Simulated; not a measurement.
All-electron atom: Er4+ in [Xe] 4f9.75 5f0.25 (fractional occupations, a model configuration). All-electron calculation, scalar-relativistic Kohn-Sham, PBEsol, spin-polarised, spherical densities, point nucleus; open shells are filled with parallel spins first (spin-orbit coupling, left out, can overturn this in heavy ions). Program: a radial shooting solver on a logarithmic mesh with Libxc functionals.

Normalised radial functions P(r) = r R(r), r in bohr:

r         4f down
0.00185    0.0000
0.002154   0.0000
0.002527   0.0000
0.002942   0.0000
0.003425   0.0000
0.003987   0.0000
0.004642   0.0000
0.005404   0.0000
0.006342   0.0000
0.007383   0.0000
0.008595   0.0000
0.01001    0.0000
0.01165    0.0001
0.01367    0.0002
0.01591    0.0003
0.01853    0.0005
0.02157    0.0008
0.02511    0.0014
0.02946    0.0024
0.0343     0.0040
0.03993    0.0068
0.04648    0.0112
0.05412    0.0182
0.06351    0.0300
0.07393    0.0473
0.08607    0.0732
0.1002     0.1107
0.1166     0.1635
0.1358     0.2349
0.1594     0.3333
0.1855     0.4496
0.216      0.5853
0.2514     0.7335
0.2927     0.8824
0.3435     1.0229
0.3999     1.1235
0.4655     1.1770
0.5419     1.1757
0.6309     1.1209
0.7404     1.0153
0.8619     0.8837
1.003      0.7369
1.168      0.5878
1.36       0.4467
1.596      0.3151
1.858      0.2116
2.163      0.1316
2.518      0.0749
2.931      0.0384
3.412      0.0174
4.004      0.0064
4.662      0.0020
5.427      0.0005
6.318      0.0001
7.355      0.0000
8.631      0.0000
10.05      0.0000
11.7       0.0000

4f down: eigenvalue -57.632 eV, 0 radial nodes, <r> = 0.727 bohr, 90 % of the charge inside 1.22 bohr.

The calculation behind this needed 0.42 s of wall time on one thread (processor not recorded).
